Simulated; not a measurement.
Program: an electronic-structure code.

Input:

```yaml
crystal:
  lattice:
    - [0.0, 5.43, 5.43]
    - [5.43, 0.0, 5.43]
    - [5.43, 5.43, 0.0]
  atoms:
    - { symbol: Si, position: [-0.01242723, 0.0021331, 0.00555167] }
    - { symbol: Si, position: [0.10957517, 0.12424085, 0.14247131] }
    - { symbol: Si, position: [-0.01134785, 0.00384288, 0.50416636] }
    - { symbol: Si, position: [0.10964343, 0.12418176, 0.62453186] }
    - { symbol: Si, position: [-0.01245559, 0.50526344, 0.00557655] }
    - { symbol: Si, position: [0.11809782, 0.62735892, 0.12769293] }
    - { symbol: Si, position: [-0.01239778, 0.50520927, 0.50247557] }
    - { symbol: Si, position: [0.10961363, 0.64214787, 0.62455854] }
    - { symbol: Si, position: [0.49042226, 0.00221233, 0.00565621] }
    - { symbol: Si, position: [0.61280733, 0.13251867, 0.12772216] }
    - { symbol: Si, position: [0.49047503, 0.0021566, 0.50247484] }
    - { symbol: Si, position: [0.62694435, 0.1244148, 0.62470269] }
    - { symbol: Si, position: [0.4892384, 0.50364796, 0.00396408] }
    - { symbol: Si, position: [0.61277941, 0.62745693, 0.12774701] }
    - { symbol: Si, position: [0.49045338, 0.50536858, 0.50249961] }
    - { symbol: Si, position: [0.61283645, 0.62740275, 0.6328382] }
    - { symbol: Al, position: [0.23863779, 0.25384851, 0.75416212] }
magnetization:
  spin_polarized: true
basis:
  ecutwfc: 420.0
kpoints:
  mp_grid: { grid: [2, 2, 2] }
hamiltonian:
  xc: pbe
  pseudopotentials: { kind: paw, paw: { folder: soft_1 } }
scf:
  occupations: { method: gaussian, width: 0.05 }
  lower_state_search: "off"
  max_iter: 2
neb:
  images: 4
  f_tol: 0.05
  max_iterations: 8
  order_check: false
  climbing: false
  final_atoms:
    - { symbol: Si, position: [-0.00180999, -0.00221007, -0.00725849] }
    - { symbol: Si, position: [0.12046521, 0.12003579, 0.12311305] }
    - { symbol: Si, position: [-0.0011276, -0.00156354, 0.49796118] }
    - { symbol: Si, position: [0.12259494, 0.12213083, 0.62163097] }
    - { symbol: Si, position: [-0.01756492, 0.50124522, 0.00080269] }
    - { symbol: Si, position: [0.1198704, 0.62284458, 0.12234818] }
    - { symbol: Si, position: [-0.00183353, 0.49326452, 0.49729723] }
    - { symbol: Si, position: [0.12049146, 0.6235738, 0.61957512] }
    - { symbol: Si, position: [0.50167003, -0.01800928, 0.00080229] }
    - { symbol: Si, position: [0.62325412, 0.11945603, 0.12230408] }
    - { symbol: Si, position: [0.49374365, -0.00228344, 0.49724738] }
    - { symbol: Si, position: [0.6240076, 0.1200559, 0.61956955] }
    - { symbol: Si, position: [0.50022679, 0.49980045, -0.00064866] }
    - { symbol: Si, position: [0.62078245, 0.62033101, 0.11982866] }
    - { symbol: Si, position: [0.5017129, 0.50128704, 0.48148466] }
    - { symbol: Si, position: [0.623231, 0.62277747, 0.61901409] }
    - { symbol: Al, position: [0.37072595, 0.37026589, 0.86975143] }
```

Command:

```bash
$ dft run input.yaml --threads 2 --pin off --max-ram 5120MiB --backend cpu --events-out ev --progress --plain --runs-dir out
```

Q: What does the program answer?

A: The calculation stopped without meeting its thresholds.

```
[...]
Error: did not converge after 2 iterations: dr2 = 3.81e0 (threshold 1.00e-7), under the density mixer `msr1`, which `scf.mixing.algorithm: auto` chose by the deck's other keys (type `scf.mixing.algorithm: msr1` to keep it); raise `scf.max_iter`, which need not help a stalled SCF, or adjust the mixing (`scf.mixing`) or, under a smearing, its width (`scf.occupations.width`, in either direction: another width is another result); this run sums exchange and correlation on more points than the dense …
```

The run behind this (17 atoms in its input, 2 SCF iterations) lasted 1.7 s of wall time on 2 threads of Arm Neoverse V2, with a peak memory of 0.61 GiB. The host was shared, so the time is rough. The program was a development build.
